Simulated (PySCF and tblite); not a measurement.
Computed ¹H and ¹³C shifts (ppm) of 4 molecules with 5 carbons each, averaged over conformers at 298.15 K: GIAO PBE0/pcSseg-1 on PBE0-D3(BJ)/def2-SVP geometries, unscaled, against TMS (¹H), TMS (¹³C) at the same level; H on other atoms than carbon is left out (PySCF, tblite).

P. ¹H: 6.36 (1H), 6.17 (1H), 5.79 (1H), 5.30 (1H), 5.21 (1H), 1.88 (3H) ¹³C: 145.6 (1C), 140.1 (1C), 139.0 (1C), 122.1 (1C), 21.6 (1C)
Q. ¹H: 4.89 (1H), 4.38 (1H), 4.10 (2H), 3.42 (2H), 2.54 (1H) ¹³C: 122.0 (1C), 94.7 (1C), 69.0 (2C), 26.7 (1C)
R. ¹H: 5.24 (1H), 4.01 (2H), 3.82 (2H), 2.08 (1H), 0.96 (1H) ¹³C: 118.6 (1C), 87.9 (1C), 63.2 (2C), 27.1 (1C)
S. ¹H: 2.10 (2H), 1.81 (1H), 1.37 (2H), 1.04 (3H) ¹³C: 87.1 (1C), 74.8 (1C), 25.0 (1C), 22.3 (1C), 14.8 (1C)

The molecules:
1. C₅H₇NO₂, SMILES N#CC1COCOC1
2. C₅H₇NO₂, SMILES N#CC1OCCCO1
3. C₅H₈, SMILES C#CCCC
4. 1,3-Pentadiene, (E)-, C₅H₈, SMILES C=C/C=C/C

**Question.** Which spectrum belongs to which molecule?

**Answer.** P is 4; Q is 1; R is 2; S is 3.

Assigned:
1. [N:1]#[C:2][CH:3]1[CH2:4][O:5][CH2:6][O:7][CH2:8]1: ¹³C: 122.0 (C2), 94.7 (C6), 69.0 (C4/C8), 26.7 (C3) ppm.
2. [N:1]#[C:2][CH:3]1[O:4][CH2:5][CH2:6][CH2:7][O:8]1: ¹³C: 118.6 (C2), 87.9 (C3), 63.2 (C5/C7), 27.1 (C6) ppm.
3. [CH:1]#[C:2][CH2:3][CH2:4][CH3:5]: ¹³C: 87.1 (C2), 74.8 (C1), 25.0 (C4), 22.3 (C3), 14.8 (C5) ppm.
4. [CH2:1]=[CH:2]/[CH:3]=[CH:4]/[CH3:5]: ¹³C: 145.6 (C2), 140.1 (C3), 139.0 (C4), 122.1 (C1), 21.6 (C5) ppm.

Unscaled shifts at such levels can be off by 15 ppm or more for ¹³C and 0.8 ppm for ¹H.

For scale, the study of N#CC1COCOC1 took 3 min on 1 thread of Arm Neoverse V2, shared host (rough), launched as `OMP_NUM_THREADS=1 python ens_run.py task.json out`.
